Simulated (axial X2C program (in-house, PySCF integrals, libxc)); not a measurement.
## CnH: from the spin-free to the two-component result

Computed with an in-house all-electron X2C program for linear molecules (integrals from PySCF). Spin-free means the one-electron spin-free X2C Hamiltonian; two-component (2c) means X2C with spin–orbit coupling and atomic mean-field two-electron Coulomb and Gaunt terms, so the difference of the two also holds small scalar two-electron terms. Basis: Cn dyall-cv3z [14s16p12d8f4g], H dyall-v3z [6s2p1d] (cores contracted in-house); Gaussian nuclei, density fitting, unrestricted open shells. Masses: Cn 285 u (mass number), H 1.008 u.

Spin-free state: M_S = 1/2, Λ = 0 (beyond evenly filled blocks: σα); fragments Cn + H.

| level | Re (Å) | ωe (cm⁻¹) | De (eV) | μ (D) |
| --- | --- | --- | --- | --- |
| PBE0 | 1.814 | 1117.3 | 0.193 | -0.23 |
| CCSD | 1.801 | 1100.6 | 0.094 | n/a |
| CCSD(T) | 1.809 | 1074.7 | 0.097 | n/a |
| PW91 | 1.842 | 1062.3 | 0.229 | -0.24 |

Correlated methods: 13 electrons correlated (number of frozen shells: Cn 6 s, 5 p, 3 d, 2 f; H none), 245 virtual spin orbitals or spinors in MP2, 110 natural virtuals in coupled cluster.

Dipoles are positive if H is the positive end.

Two-component determinant lowest at the distance of the search:

Ω = 1/2 (⟨Sz⟩ = 0.38, ⟨Lz⟩ = 0.12 at HF); fragments Cn + H.

```
  level  Re (Å)  ωe (cm⁻¹)  De (eV)  μ (D)
   PBE0   1.649     1815.1    0.723   0.32
   CCSD   1.638     1836.3    0.572    n/a
CCSD(T)   1.644     1796.7    0.555    n/a
   PW91   1.680     1663.3    0.694   0.27
```

Question: From the two tables, how do the constants change at the CCSD(T) level (2c against spin-free)?

Answer: At the CCSD(T) level Re goes down by 0.165 Å and ωe increases by 722.0 cm⁻¹; De changes by 0.458 eV.

The state is a single determinant with fixed occupations, the lowest that a limited PBE0 search found. Dissociation energies refer to the lowest single-determinant-based atoms at the same level and basis. Density functionals use the spin component along the axis (collinear). Coupled cluster ran in a truncated set of natural virtual spinors; the MP2 energy of the rest was added. (T) has no such correction and the atoms are truncated less, which lowers De at CCSD(T) by a hundredth of an eV or more.

Time and hardware: 6 timed runs behind this (inputs of 2 atoms) took 5.5 s to 2.1 min of wall time each (median 11 s), on one thread of Intel Xeon at 2.3 GHz. The hosts were shared with other jobs, which can slow a run.
